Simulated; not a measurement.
Mt-, configuration [Rn] 5f14 6d8 7s2.

All-electron calculation, scalar-relativistic Kohn-Sham, PBE, spin-polarised, spherical densities, finite nucleus; open shells are filled with parallel spins first (spin-orbit coupling, left out, can overturn this in heavy ions); Fermi nuclear charge, rms radius 6.02 fm (estimated from 0.836 A^(1/3) + 0.57 fm); hard spherical wall at 6 bohr. Program: a radial shooting solver on a logarithmic mesh with Libxc functionals.

Energy parts (hartree):
total: -43589.3431
kinetic: 56378.1986
electron-nucleus: -115036.4933
Hartree: 15717.0088
exchange-correlation: -648.0573

Orbitals (lengths in bohr, moments of r in powers of bohr; r(90%) holds 90 % of the orbital's charge):
| orbital | occ. | eigenvalue (hartree) | r(90%) | <r^2> | <1/r> |
|---|---|---|---|---|---|
| 1s up | 1 | -6558.270 | 0.0196 | 0.0001548 | 174.5 |
| 1s down | 1 | -6558.270 | 0.0196 | 0.0001548 | 174.5 |
| 2s up | 1 | -1316.819 | 0.0685 | 0.002259 | 41.22 |
| 2s down | 1 | -1316.818 | 0.0685 | 0.002259 | 41.22 |
| 2p up | 3 | -1008.538 | 0.0708 | 0.002286 | 30.22 |
| 2p down | 3 | -1008.536 | 0.0708 | 0.002286 | 30.22 |
| 3s up | 1 | -349.7335 | 0.167 | 0.01464 | 14.79 |
| 3s down | 1 | -349.7328 | 0.167 | 0.01464 | 14.79 |
| 3p up | 3 | -267.1252 | 0.182 | 0.01721 | 11.81 |
| 3p down | 3 | -267.1246 | 0.182 | 0.01721 | 11.81 |
| 3d up | 5 | -213.9379 | 0.173 | 0.01464 | 10.68 |
| 3d down | 5 | -213.9366 | 0.173 | 0.01464 | 10.68 |
| 4s up | 1 | -97.84456 | 0.344 | 0.06555 | 6.478 |
| 4s down | 1 | -97.84305 | 0.344 | 0.06555 | 6.478 |
| 4p up | 3 | -71.07945 | 0.386 | 0.08171 | 5.346 |
| 4p down | 3 | -71.07812 | 0.386 | 0.08170 | 5.346 |
| 4d up | 5 | -50.82320 | 0.408 | 0.08812 | 4.793 |
| 4d down | 5 | -50.82159 | 0.408 | 0.08812 | 4.793 |
| 4f up | 7 | -31.58304 | 0.402 | 0.08039 | 4.439 |
| 4f down | 7 | -31.58150 | 0.402 | 0.08038 | 4.440 |
| 5s up | 1 | -24.19567 | 0.673 | 0.2561 | 3.053 |
| 5s down | 1 | -24.19195 | 0.673 | 0.2561 | 3.053 |
| 5p up | 3 | -15.37281 | 0.780 | 0.3404 | 2.522 |
| 5p down | 3 | -15.36962 | 0.780 | 0.3404 | 2.522 |
| 5d up | 5 | -8.10864 | 0.902 | 0.4426 | 2.145 |
| 5d down | 5 | -8.10560 | 0.901 | 0.4424 | 2.145 |
| 5f up | 7 | -1.45023 | 1.18 | 0.7072 | 1.678 |
| 5f down | 7 | -1.44336 | 1.18 | 0.7034 | 1.681 |
| 6s up | 1 | -3.73245 | 1.41 | 1.116 | 1.356 |
| 6s down | 1 | -3.71758 | 1.41 | 1.111 | 1.359 |
| 6p up | 3 | -1.48808 | 1.82 | 1.798 | 1.034 |
| 6p down | 3 | -1.45919 | 1.81 | 1.787 | 1.039 |
| 6d up | 5 | 0.12115 | 3.25 | 4.977 | 0.6318 |
| 6d down | 3 | 0.15647 | 3.33 | 5.146 | 0.6252 |
| 6f up | 0 | 0.68597 | 4.94 | 15.42 | 0.2847 |
| 6f down | 0 | 0.69884 | 4.96 | 15.62 | 0.2815 |
| 7s up | 1 | 0.01183 | 3.94 | 8.158 | 0.4601 |
| 7s down | 1 | 0.03933 | 3.99 | 8.380 | 0.4524 |
| 7p up | 0 | 0.29626 | 4.66 | 12.76 | 0.3439 |
| 7p down | 0 | 0.31218 | 4.68 | 12.95 | 0.3394 |
| 7d up | 0 | 0.61953 | 5.02 | 15.35 | 0.3635 |
| 7d down | 0 | 0.63323 | 5.02 | 15.30 | 0.3688 |

The highest occupied level is 6d down at 4.258 eV. The density falls to 0.001 e/bohr^3 at r = 4.71 bohr. The spin density at the nucleus is -5.82 e/bohr^3 (1s -0.14, 2s -3.89, 3s 1.44, 4s 2.46, 5s 0.26, 6s -58.33, 7s 52.38). The electron density at the nucleus is 3.075e+07 e/bohr^3 (large components only).

The calculation behind this needed 0.35 s (wall time) on one thread (processor not recorded).
